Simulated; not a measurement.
Values are calculated unless marked as measured or tabulated.
Removal energies from the meitnerium ion Mt32+, [Xe] 4f14 5d(3/2: 4, 5/2: 5), by Delta-SCF beside the eigenvalue of the level emptied. Code: a radial shooting solver on a logarithmic mesh with Libxc functionals. Model: Dirac Kohn-Sham, PBE, spin-unpolarised, spherical densities, finite nucleus; Fermi nuclear charge, rms radius of each element as measured or else 0.836 A^(1/3) + 0.57 fm. Sub-shells are occupied by j as written (lower j first in brackets).

\begin{tabular}{lrrr}
removed from & final configuration & Delta-SCF (eV) & -eigenvalue (eV) \\ \hline
5d5/2 & [Xe] 4f14 5d(3/2: 4, 5/2: 4) & 1074.9 & 1055.1 \\
5d3/2 & [Xe] 4f14 5d(3/2: 3, 5/2: 5) & 1107.7 & 1087.3 \\
5p3/2 & [Kr] 4d10 4f14 5s2 5p(1/2: 2, 3/2: 3) 5d(3/2: 4, 5/2: 5) & 1261.7 & 1240.7 \\
5p1/2 & [Kr] 4d10 4f14 5s2 5p(1/2: 1, 3/2: 4) 5d(3/2: 4, 5/2: 5) & 1462.2 & 1438.7 \\
\end{tabular}

Time and hardware: 5 timed runs behind this needed 0.17 to 0.19 s of wall time each (median 0.18 s), on one thread (processor not recorded).
